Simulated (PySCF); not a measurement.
## Removing the step error of a finite difference

System: C$_{2}$H$_{6}$BClF$_{2}$O (SMILES COC.FB(F)Cl), singlet, geometry from GFN2-xTB, atoms displaced at random by about 0.08 Å a coordinate. Level: HF/STO-3G, gradient (PySCF). Sums are taken with unrounded values, so a last digit can differ.

Central differences of the energy along z of atom 11 gave a gradient component of -0.026509 Eh/bohr at step 0.05 and -0.026658 Eh/bohr at step 0.2 (atomic units).

**Question.** Extrapolate to zero step.

**Answer.** The leading error of a symmetric difference goes as h², so A(h) = A0 + c h². Then c = (-0.026658 - (-0.026509))/(0.2² - 0.05²) = -0.00396 (atomic units) and A0 = -0.026509 - c × 0.05² = -0.026499 Eh/bohr. The analytic value from the same program and level is -0.026499 Eh/bohr: the smaller step missed it by -0.000010, the extrapolation by 0.000000.
